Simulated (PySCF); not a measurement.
Geometry:
```
atom   x (Å)   y (Å)   z (Å)
  C1   2.897   0.552  -1.053
  C2   2.681  -0.117   0.091
  C3   1.965  -1.415   0.228
 Ga4   0.118  -0.684   0.252
  C5  -1.226  -0.479  -1.197
  C6  -2.127   0.617  -0.608
  C7  -2.273   0.463   0.916
  C8  -0.901   0.361   1.600
  H9   2.613   0.133  -2.025
 H10   3.385   1.530  -1.055
 H11   2.987   0.365   1.029
 H12   2.100  -2.067  -0.647
 H13   2.237  -1.954   1.145
 H14  -0.822  -0.222  -2.188
 H15  -1.782  -1.426  -1.318
 H16  -1.676   1.605  -0.816
 H17  -3.124   0.633  -1.082
 H18  -2.848  -0.459   1.118
 H19  -2.879   1.292   1.321
 H20  -0.436   1.359   1.697
 H21  -0.953  -0.063   2.614
```

Geometry: PBE0-D3(BJ)/def2-SVP; GIAO shifts from PySCF, gas phase, non-relativistic, averaged over equivalent atoms.

At PBE/pcSseg-1 (225 basis functions, 100 s wall time on 1 thread of an Arm Neoverse N1, shared host):
```csv
atoms,δ (ppm)
C2,135.5
C1,118.9
C6/C7,32.8
C3,28.7
C5/C8,12.8
Ga4,628.8
H11,5.99
H10,5.22
H9,5.17
H12/H13,2.47
H16/H17/H18/H19,1.71
H14/H15/H20/H21,0.48
```

Shifts are taken against calculated references (same method and geometry level): ¹³C (σ = 180.03 ppm) and ¹H (σ = 31.20 ppm) vs TMS; ⁷¹Ga (σ = 1663.69 ppm) vs GaH4-.

Task: Predict the values at PBE0/pcSseg-1 on the same geometry.

Result: 
```csv
atoms,δ at PBE0/pcSseg-1,change
C2,138.7,+3.2
C1,120.6,+1.7
C6/C7,30.9,-1.9
C3,24.2,-4.5
C5/C8,9.9,-2.9
Ga4,591.9,-36.9
H11,6.03,+0.04
H10,5.25,+0.03
H9,5.21,+0.04
H12/H13,2.27,-0.20
H16/H17/H18/H19,1.60,-0.11
H14/H15/H20/H21,0.34,-0.14
```

Chemical shifts δ = σref − σ; ¹³C (σref 184.41) and ¹H (σref 31.27) vs TMS; ⁷¹Ga (σref 1710.18) against GaH4-, all at this level.

The largest change is at Ga4 (Ga bonded to 3 C, in a 5-membered ring). Cost: 225 basis functions, 88 s wall time on 1 thread of an Arm Neoverse N1, shared host. The order of the carbon signals is the same at both levels.

Relativistic effects, spin–orbit coupling among them, are left out; they matter for Ga and for the light atoms bonded to it.
